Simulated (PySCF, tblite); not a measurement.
Isomers of C4H6F4Si. All values are computed: GFN2-xTB (tblite) harmonic vibrations without scaling, gas phase. Against measured fundamentals such values can be off by several per cent, at times by over 20. Modes of hydrogen on silicon can be 10 to 20 % off. One conformer each.

Electronic energies: PBE0/pcSseg-1 single points on the GFN2-xTB geometries (PySCF, gas phase).

| SMILES | electronic energy, lowest = 0 (kJ/mol) |
| --- | --- |
| FC(F)(F)[C@@]1(F)C[C@@H]1[SiH3] | 521.9 |
| C/C=C(/[SiH2]F)C(F)(F)F | 317.9 |
| C/C=C(\[SiH2]F)C(F)(F)F | 318.3 |
| FCC(F)(F)[Si@@H]1C[C@H]1F | 638.4 |
| FC[Si]1(C(F)(F)F)CC1 | 560.8 |
| C/C=C(/CF)[Si](F)(F)F | 0.0 |
| F/C=C\C[Si@@H](F)C(F)F | 388.5 |

Question: How do GFN2-xTB zero-point energies change the relative energies?

Answer: 
| SMILES | ZPE (kJ/mol) | of it from modes above 1550 cm⁻¹ | electronic (kJ/mol) | with ZPE, lowest = 0 (kJ/mol) | lowest mode (cm⁻¹) | rings |
| --- | --- | --- | --- | --- | --- | --- |
| C/C=C(/CF)[Si](F)(F)F | 256.6 | 117.7 | 0.0 | 0.0 | 25 | 0 |
| C/C=C(/[SiH2]F)C(F)(F)F | 241.5 | 111.0 | 317.9 | 302.7 | 39 | 0 |
| C/C=C(\[SiH2]F)C(F)(F)F | 241.2 | 110.9 | 318.3 | 302.9 | 23 | 0 |
| F/C=C\C[Si@@H](F)C(F)F | 245.8 | 114.8 | 388.5 | 377.6 | 8 | 0 |
| FC(F)(F)[C@@]1(F)C[C@@H]1[SiH3] | 235.2 | 96.5 | 521.9 | 500.4 | 35 | 1 |
| FC[Si]1(C(F)(F)F)CC1 | 250.3 | 108.8 | 560.8 | 554.5 | 20 | 1 |
| FCC(F)(F)[Si@@H]1C[C@H]1F | 245.7 | 105.0 | 638.4 | 627.4 | 33 | 1 |

The zero-point energies span 21.4 kJ/mol, from `FC(F)(F)[C@@]1(F)C[C@@H]1[SiH3]` to `C/C=C(/CF)[Si](F)(F)F`. The order is unchanged.

Question: And how do the electronic energies of GFN2-xTB itself compare?

Answer: `C/C=C(/CF)[Si](F)(F)F` 0.0; `C/C=C(/[SiH2]F)C(F)(F)F` 257.9; `C/C=C(\[SiH2]F)C(F)(F)F` 258.5; `F/C=C\C[Si@@H](F)C(F)F` 353.3; `FC(F)(F)[C@@]1(F)C[C@@H]1[SiH3]` 454.6; `FC[Si]1(C(F)(F)F)CC1` 616.9; `FCC(F)(F)[Si@@H]1C[C@H]1F` 590.3 kJ/mol, lowest = 0. Against the energies above, taken from the same isomer `C/C=C(/CF)[Si](F)(F)F`, the largest difference is 67.3 kJ/mol.

Question: What do entropy and thermal enthalpy add at 298.15 K and 1 bar (rigid rotor, harmonic oscillator, one conformer each)?

Answer: 
| SMILES | point group | symmetry number | S (J/(mol K)) | H − H(0) (kJ/mol) | ZPE + H − H(0) − TS (kJ/mol) |
| --- | --- | --- | --- | --- | --- |
| C/C=C(/[SiH2]F)C(F)(F)F | Cs | 1 | 433.7 | 31.05 | 143.2 |
| FC(F)(F)[C@@]1(F)C[C@@H]1[SiH3] | C1 | 1 | 422.1 | 29.42 | 138.7 |
| FCC(F)(F)[Si@@H]1C[C@H]1F | C1 | 1 | 436.4 | 30.33 | 145.9 |

Not tabulated: `C/C=C(/CF)[Si](F)(F)F` (lowest mode only 25 cm⁻¹); `C/C=C(\[SiH2]F)C(F)(F)F` (lowest mode only 23 cm⁻¹); `F/C=C\C[Si@@H](F)C(F)F` (lowest mode only 8 cm⁻¹); `FC[Si]1(C(F)(F)F)CC1` (lowest mode only 20 cm⁻¹).

Wall time of the runs with 15 atoms in the input, where recorded: PBE0/pcSseg-1 NMR shielding in PySCF (7 runs), 23 to 63 s each. They ran on one thread of Arm Neoverse V2 (where recorded). The times give a sense of scale. Some hosts were shared, so the times are rough.
